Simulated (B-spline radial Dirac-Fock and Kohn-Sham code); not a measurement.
**Fm: non-radiative channels of the 3d3/2 vacancy**

System: atomic fermium in the configuration [Rn] 5f10 6d2 7s2 (not the ground configuration).

The computed values come from a B-spline atomic structure program: independent-particle rates on relativistic LDA orbitals of the hole state (multipoles up to L = 3, Coulomb Auger matrix elements, transition energies from Dirac-Fock). Kinetic energies are configuration averages from the vacuum level; the two-hole energies are estimated from single-hole states.

| transition | kinetic energy (eV) | width (meV) | share (%) |
| --- | --- | --- | --- |
| M4-M5O4 | 69.93 | 209 | 4.6 |
| M4-M5O6 | 225.2 | 177 | 3.9 |
| M4-N1N4 | 1669.2 | 119 | 2.6 |
| M4-N2N4 | 1873.4 | 107 | 2.4 |
| M4-N1N6 | 2147.1 | 78.9 | 1.8 |
| M4-N3N4 | 2245.0 | 197 | 4.4 |
| M4-N2N6 | 2348.0 | 67.4 | 1.5 |
| M4-N4N4 | 2557.3 | 187 | 4.2 |
| M4-N4N5 | 2623.7 | 361 | 8.0 |
| M4-N4N6 | 3039.8 | 235 | 5.2 |
| M4-N4N7 | 3054.0 | 273 | 6.1 |
| M4-N5N6 | 3103.4 | 287 | 6.4 |
| M4-N4O5 | 3508.5 | 75.2 | 1.7 |
| M4-N6N6 | 3516.2 | 285 | 6.3 |
| M4-N6N7 | 3533.0 | 810 | 18.0 |
| M4-N6O7 | 4130.9 | 67.0 | 1.5 |

The listed channels hold 79 % of the non-radiative rate. Summed by principal shells, of 4.50 eV in all: MNN 70.3 %, MNO 17.7 %, MMO 9.7 %, MOO 1.2 %, MNP 0.8 %, MMP 0.3 %.
